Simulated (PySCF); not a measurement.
# Po⁺: excitation energy

Po⁺ [Xe] 4f14 5d10 6s2 6p3 (4S) → Po⁺ [Xe] 4f14 5d10 6s1 6p3 7s1 (6S), as a difference of total energies. Computed with PySCF 2.14 in aug-cc-pVTZ-PP with one added diffuse shell each of d, f type with ECP60MDF (6s5p5d3f, 67 functions), with scalar relativity through the core potential. Correlated levels: valence: 5s2 5p6 5d10 frozen. The calculations carry no spin-orbit coupling.

| method | excitation energy (eV) |
| --- | --- |
| UHF | 16.892 |
| LDA | 19.589 |
| PBE | 19.204 |
| PBE0 | 18.934 |
| r2SCAN | 19.042 |
| PW91 | 19.254 |
| wB97M-V | 18.721 |
| BHandHLYP | 19.030 |
| MP2 (valence) | 17.656 |
| SCS-MP2 (valence) | 18.017 |

Task: How much does correlation contribute at MP2 (valence)?

Result: 17.656 − (16.892) = 0.764 eV, measured against UHF.

Spin-orbit coupling is strong in these open shells (close to jj coupling). The scalar numbers leave it out and a first-order estimate fails, so it can dominate the gap to the real levels.

The promoted electron is Rydberg-like, and one or two diffuse shells describe it only roughly, which tends to raise the upper state.
